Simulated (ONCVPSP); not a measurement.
# Building the ONCV potential for chlorine (Cl) (PBE, scalar-relativistic).

chlorine (Cl), optimised norm-conserving Vanderbilt (ONCV), made with ONCVPSP 4.0.1 (PBE, scalar-relativistic). Core [Ne], reference 3s2 3p5. Waves: 3s: rc 1.35 bohr, ncon 4, nbas 7, qcut 4.3 1/bohr, 2 projectors, debl 3.8 Ha; 3p: rc 1.50 bohr, ncon 3, nbas 7, qcut 5.2 1/bohr, 3 projectors, debl 1.2 Ha; d scattering state at 0.19 Ha: rc 1.40 bohr, ncon 3, nbas 6, qcut 6.7 1/bohr, local. Local part: the d channel. Core correction: none.

All-electron outer shells of the reference configuration (PBE, scalar-relativistic, ld1.x):

```tsv
shell	level (eV)	outermost node (bohr)	outermost maximum (bohr)
2s	-252.70	0.12	0.36
2p	-191.63	–	0.30
3s	-20.69	0.55	1.29
3p	-8.59	0.53	1.43
```

(1) Does this generation succeed?

## Answers

(1) No. ONCVPSP 4.0.1 stopped with "test_data: rc < rc(lloc) for l = 0. Not allowed.": the input breaks a rule of the program: no channel may have a smaller radius than the local channel.

The ONCVPSP run behind this lasted 0.02 s of wall time on one thread (processor not recorded).
